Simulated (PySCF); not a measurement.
## Po (polonium, neutral) across methods

[Xe] 4f14 5d10 6s2 6p4, high-spin 3P determinant. All numbers are calculated (PySCF 2.14, a scalar-relativistic core potential, in def2-QZVPPD with the def2 core potential (60 electrons)).

```tsv
method	E (hartree)	mean ε 6s β (eV)	mean ε 6p α (eV)	mean ε 6p β (eV)	Σ⟨r²⟩ (bohr²)	⟨S²⟩
PBE0	-237.7972	-17.371	-7.223	-5.943	69.04	2.004
LDA	-237.4877	-16.553	-6.247	-5.163	69.37	2.002
wB97X-V	-237.7649	-20.012	-9.273	-8.171	68.93	2.003
r2SCAN0	-237.8514	-17.497	-7.494	-6.091	68.78	2.007
PBEsol	-237.5806	-16.209	-6.160	-4.991	69.26	2.003
M06-2X	-237.6790	-18.363	-8.442	-6.848	68.26	2.009
PBE	-237.8124	-16.129	-6.141	-4.993	69.46	2.003
r2SCAN	-237.9026	-16.259	-6.515	-5.192	68.91	2.006
UHF	-236.72691	-19.953	-9.797	-7.967	69.60	2.012
```

Energies and moments cover only the electrons outside the core potential. Spin-orbit coupling is strong in this species (close to jj coupling), so the high-spin LS determinant is a model state, not a physical level.
